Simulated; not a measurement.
`C=C1[Se][SiH]1[SiH3]` + `[OH][Al]([F])[F]` → `[F][Al]([F])[O][SiH3]` + `C=C1[SiH2][Se]1`  (cleavage of the Si–Si bond)

Computed with an electronic-structure code on PBE0-D4/def2-TZVP structures; ΔE is electronic, products minus reactants. CCSD(T)/CBS is the MP2 limit (def2-TZVPP, def2-QZVPP) plus CCSD(T) − MP2 in def2-TZVPP, frozen cores. Functionals use def2-TZVPP. B3LYP here is the variant with VWN-RPA as its local correlation; programs differ in this. For Se outer-core shells are correlated without core-valence functions, which leaves a few kJ/mol of doubt a bond. Scalar relativity is left out up to krypton. One conformer a species, not always the lowest.

```csv
species,B3LYP energy (Eh)
`C=C1[Se][SiH]1[SiH3]`,-3060.45633
`[OH][Al]([F])[F]`,-518.31648
`[F][Al]([F])[O][SiH3]`,-809.08365
`C=C1[SiH2][Se]1`,-2769.72730
```

(1) Work out ΔE.

Largest T1 diagnostic among the species: 0.013.

Answers

(1) ΔE = (-809.08365) + (-2769.72730) − (-3060.45633) − (-518.31648) = -0.03814 Eh = -100.1 kJ/mol. CCSD(T)/CBS gives -95.3 kJ/mol.

In def2-TZVPP, CCSD(T) changes the Hartree–Fock value by +34.6 kJ/mol (the triples alone add +5.7 kJ/mol) and MP2 changes it by +31.1 kJ/mol. The D4 term adds +5.3 kJ/mol with B3LYP and +3.1 kJ/mol with PBE0; it sums over pairs of atoms, weighted by their polarisabilities, and B3LYP, whose exchange is more repulsive, gets the larger term. From PBE to PBE0 (25 % exact exchange), in def2-TZVPP and without D4, ΔE moves by −10.2 kJ/mol.

Wall-clock times of runs on species here (5 to 11 atoms): PBE0-D4/def2-TZVPP single point (4 runs), 1.2 to 6 s each on 2 to 4 threads; PBE0-D4/def2-TZVP vibrational analysis (3 runs), 28 s to 3.5 min each on 2 threads. They ran on various AMD EPYC and Arm Neoverse processors (where recorded). Some hosts were shared, and the program was a development build.
